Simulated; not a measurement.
CH$_{9}$Al$_{3}$Si, SMILES `C[SiH2][Al]([AlH2])[AlH2]`. Total charge 0; spin multiplicity 1.

Cartesian coordinates in Å:
```
C -0.492 0.184 -2.608
Si 0.860 -0.101 -1.328
Al 0.133 -0.063 1.033
Al -2.361 0.300 1.560
Al 1.967 -0.394 2.809
H -1.267 -0.581 -2.528
H -0.963 1.159 -2.462
H -0.086 0.152 -3.622
H 1.513 -1.420 -1.597
H 1.930 0.928 -1.515
H -2.970 1.760 1.774
H -3.380 -0.923 1.692
H 2.356 -1.842 3.356
H 2.760 0.843 3.433
```

What are the harmonic wavenumbers in cm⁻¹ at PBE0-D4/def2-TZVP (finite differences of forces, unscaled)? (Best estimate.)

Computed: 12, 44, 54, 84, 127, 129, 154, 168, 244, 291, 313, 384, 388, 390, 496, 530, 594, 662, 702, 758, 774, 867, 890, 918, 1271, 1451, 1453, 1869, 1878, 1884, 1887, 2164, 2169, 3050, 3135, 3136.

Wall times of runs on this molecule (14 atoms): PBE0-D4/def2-TZVP relaxation, 2.6 min; PBE0-D4/def2-TZVP vibrational analysis, 6.2 min. They ran on 4 threads of Arm Neoverse V1. The hosts were shared with other jobs. The program was a development build.
